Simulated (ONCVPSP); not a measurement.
## Fr (Z = 87): variants of one ONCV potential

Base potential:

Fr (Z = 87), optimised norm-conserving Vanderbilt (ONCV), made with ONCVPSP 4.0.1 (BLYP, scalar-relativistic). Core [Xe] 4f14 5d10, reference 6s2 6p6 7s0.5 7p0.5. Waves: 6s+7s: rc 2.65 bohr, ncon 4, nbas 7, qcut 4.6 1/bohr, 2 projectors; 6p+7p: rc 3.50 bohr, ncon 3, nbas 7, qcut 5 1/bohr, 3 projectors, debl 3.3 Ha; d scattering state at 0.03 Ha: rc 2.65 bohr, ncon 4, nbas 9, qcut 3.6 1/bohr, 1 projector; f scattering state at 0.16 Ha: rc 2.75 bohr, ncon 4, nbas 7, qcut 4 1/bohr, 2 projectors, debl 1.6 Ha. Local part: polynomial inside 1.95 bohr (lpopt 5, dvloc0 4 Ha). Core correction: none.

All-electron outer shells of the reference configuration (BLYP, scalar-relativistic, ld1.x):

```csv
shell,level (eV),outermost node (bohr),outermost maximum (bohr)
5d,-58.09,0.47,0.90
6s,-29.03,0.88,1.58
6p,-12.72,1.01,1.93
7s,-2.56,2.12,4.47
7p,-0.85,2.80,7.00
```

Cutoffs, loose and tight: the cutoffs (Ha) at which the residual kinetic energy of the hardest occupied pseudo-wave falls to 1 and 0.1 mHa per electron. They do not see the model core or the augmentation charge, which bear on the density cutoff. Test errors are all-electron minus pseudo excitation energies from the reference, over the configurations 6s2 6p6 7s1 7p0; 6s2 6p6 7s0 7p0; 6s2 6p6 7s0.5 7p0; 6s2 6p6 6d0.5 7s0.5 7p0. A dash means not determined; rows that change the core or the reference have their own tests.

For the base: The cutoffs count occupied waves only; projector 2 of the f channel, the hardest unoccupied one, needs 33 Ha at the loose tolerance.

```tsv
change	outcome	cutoff, loose	cutoff, tight	bound ghosts	GHOST(+) flags above zero	largest test error (meV)
base	generated	7.2 Ha	8.7 Ha	none	none	-1.5
functional LDA (Perdew-Zunger); f: rc 2.65, qcut 4.2	generated, projector energies reset by the program	7.2 Ha	8.7 Ha	none	none	-0.8
d: rc 3.42	generated, projector energies reset by the program	7.2 Ha	8.7 Ha	none	none	-1.3
core correction Teter function fitted to the true core (icmod 2), fcfact 0.3	generated	7.2 Ha	8.7 Ha	none	none	-1.5
p: nproj 2	generated	7.2 Ha	8.7 Ha	none	none	-1.5
p: qcut 3.8	generated	7.2 Ha	8.7 Ha	none	none	-1.5
f: rc 3.72	generated	7.2 Ha	8.7 Ha	none	none	-1.5
local potential polynomial inside 2.50 bohr (lpopt 5, dvloc0 0 Ha)	generated	7.2 Ha	8.7 Ha	none	s	-1.4
local potential polynomial inside 1.95 bohr (lpopt 5, dvloc0 2.5 Ha)	generated	7.2 Ha	8.7 Ha	none	s	-1.4
```

(1) What comes out with this change to the base: all radii scaled by about 0.87 (s 2.30, p 3.02, d 2.30, f 2.38 bohr); local potential polynomial inside 1.68 bohr (lpopt 5, dvloc0 4 Ha)?

(2) What comes out with this change to the base: s: qcut 6.8?

## Answers

(1) outcome: generated; cutoff, loose: 8.5 Ha; cutoff, tight: 10 Ha; bound ghosts: none; GHOST(+) flags above zero: s, p; largest test error (meV): -1.4.

(2) outcome: failed: ERROR pspot: first pseudo wave function has node, program will stop. Cause: the optimised pseudo-wave of the first projector has a node, so the radial equation cannot be inverted for a potential.

Run times: 11 timed runs behind this (1 unconverged or failed) lasted 0.27 to 6.8 s of wall time each (median 6.5 s), on one thread (processor not recorded).
